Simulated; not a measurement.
Reactions of CH₆ClNSi (`N[SiH2]CCl`).

Calculated with an electronic-structure code (gas phase, PBE0-D4/def2-TZVP geometries, no zero-point term in ΔE). CCSD(T)/CBS is the MP2 limit (def2-TZVPP, def2-QZVPP) plus CCSD(T) − MP2 in def2-TZVPP, frozen cores. This one scheme is used for every species. For Br outer-core shells are correlated without core-valence functions, which leaves a few kJ/mol of doubt a bond. Scalar relativity is left out up to krypton. One conformer a species, not always the lowest.

Q: Order these by ΔE at CCSD(T)/CBS, lowest first. (Best estimate.)
A. `N[SiH2]CCl` + HBr → `ClC[SiH2]Br` + NH₃
B. `N[SiH2]CCl` + H₂ → `C[SiH2]N` + HCl
C. `N[SiH2]CCl` + H–F → `FCCl` + `N[SiH3]`
D. `N[SiH2]CCl` + `N=C(F)S` → `N=C(F)S[SiH2]N` + `CCl`
E. `N[SiH2]CCl` + `SS[SiH2]Cl` → `N[SiH2]SS` + `ClC[SiH2]Cl`

A: B (-21.4 kcal/mol), D (-16.8 kcal/mol), A (-10.6 kcal/mol), E (-2.0 kcal/mol), C (+21.4 kcal/mol).

Largest T1 diagnostic: 0.014, for `N=C(F)S`.

Wall-clock times of runs on species here: MP2/def2-QZVPP single point (8 runs), 7 to 46 s each. They ran on 2 to 4 threads of various AMD EPYC, Arm Neoverse and Intel Xeon processors (where recorded). Some shared hosts; development build.
